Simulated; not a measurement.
Reaction (ligand exchange at the Si–C bond): `C[SiH]([SiH3])[SeH]` + NH₃ → `N[SiH]([SiH3])[SeH]` + CH₄

Calculated with an electronic-structure code (gas phase, PBE0-D4/def2-TZVP geometries, no zero-point term in ΔE). CCSD(T)/CBS adds triple-zeta CCSD(T) − MP2 to the extrapolated MP2 energy (def2 sets, frozen cores). This one scheme is used for every species. Functionals use def2-TZVPP. For Se outer-core shells are correlated without core-valence functions, which leaves a few kJ/mol of doubt a bond. Scalar relativity is left out up to krypton. One conformer a species, not always the lowest.

CCSD(T)/CBS gives -49.0 kJ/mol.

Task: Another level gave -54.0 kJ/mol. Which?
A. PBE-D4/def2-TZVPP
B. B2PLYP/def2-TZVPP
C. CCSD/def2-TZVPP
D. HF/def2-TZVPP

Result: B. B2PLYP -54.0, CCSD/def2-TZVPP -49.9, HF/def2-TZVPP -60.1, PBE-D4 -45.7 kJ/mol.

Largest T1 diagnostic among the species: 0.011.

In def2-TZVPP, CCSD(T) changes the Hartree–Fock value by +11.6 kJ/mol (the triples alone add +1.4 kJ/mol) and MP2 changes it by +10.2 kJ/mol.

CCSD(T)/CBS has its own doubt, a few kJ/mol and more with outer-core shells, so smaller differences from it don't rank the levels.

Wall times of runs on species here (4 to 12 atoms): PBE-D4/def2-TZVPP single point (4 runs), 0.3 to 3.2 s each; CCSD(T)/def2-TZVPP single point (4 runs), 0.55 s to 5.2 min each. They ran on 2 to 4 threads of various AMD EPYC, Arm Neoverse and Intel Xeon processors (where recorded). Some hosts were shared with other jobs. The program was a development build.
